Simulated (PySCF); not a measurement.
C2H10BP, neutral, multiplicity 1. Atoms are numbered in the order given.

```xyz
14

B     -0.5925     0.4659     0.0000
H     -0.4377     1.6874     0.0000
C     -1.2165    -0.1181     1.3754
H     -2.2718     0.2042     1.4331
H     -0.7294     0.2495     2.2955
H     -1.2275    -1.2224     1.4195
C     -1.2165    -0.1181    -1.3754
H     -2.2718     0.2042    -1.4331
H     -1.2275    -1.2224    -1.4195
H     -0.7294     0.2495    -2.2955
P      1.3607    -0.0342     0.0000
H      2.1494     0.4262    -1.0841
H      1.7464    -1.4019     0.0000
H      2.1494     0.4262     1.0841
```

Coordinates come from a B3LYP-D3(BJ)/def2-SVP optimisation. The structure was generated by enumeration; whether it is a known compound was not checked.

The numbers are results of PBE/def2-TZVP run with PySCF, not measurements.

Atomic charges (e):

```json
[
 {"atom": "B1", "IAO": "…", "Löwdin": "-1.00"},
 {"atom": "H2", "IAO": "…", "Löwdin": "0.09"},
 {"atom": "C3", "IAO": "-0.55", "Löwdin": "-0.32"},
 {"atom": "H4", "IAO": "0.15", "Löwdin": "0.15"},
 {"atom": "H5", "IAO": "0.13", "Löwdin": "0.13"},
 {"atom": "H6", "IAO": "0.13", "Löwdin": "0.13"},
 {"atom": "C7", "IAO": "-0.55", "Löwdin": "-0.32"},
 {"atom": "H8", "IAO": "0.15", "Löwdin": "0.15"},
 {"atom": "H9", "IAO": "0.13", "Löwdin": "0.13"},
 {"atom": "H10", "IAO": "0.13", "Löwdin": "0.13"},
 {"atom": "P11", "IAO": "0.51", "Löwdin": "0.64"},
 {"atom": "H12", "IAO": "…", "Löwdin": "0.03"},
 {"atom": "H13", "IAO": "…", "Löwdin": "0.03"},
 {"atom": "H14", "IAO": "…", "Löwdin": "0.03"}
]
```

**Question.** Fill in the missing entries. (An estimate is asked for; the answer gives what the named calculation found.)

**Answer.** 
- B1, IAO: -0.22
- H2, IAO: 0.00
- H12, IAO: 0.01
- H13, IAO: 0.00
- H14, IAO: 0.01

Computed Mayer and Wiberg (Löwdin basis) orders of the bonds:
| bond | Mayer | Wiberg |
|---|---|---|
| B1–H2 | 0.93 | 0.80 |
| B1–C3 | 0.98 | 1.27 |
| C3–H4 | 0.95 | 0.86 |
| C3–H5 | 0.96 | 0.88 |
| C3–H6 | 0.95 | 0.88 |
| B1–C7 | 0.98 | 1.27 |
| C7–H8 | 0.95 | 0.86 |
| C7–H9 | 0.95 | 0.88 |
| C7–H10 | 0.96 | 0.88 |
| B1–P11 | 0.72 | 1.15 |
| P11–H12 | 0.94 | 0.96 |
| P11–H13 | 0.93 | 0.96 |
| P11–H14 | 0.94 | 0.96 |
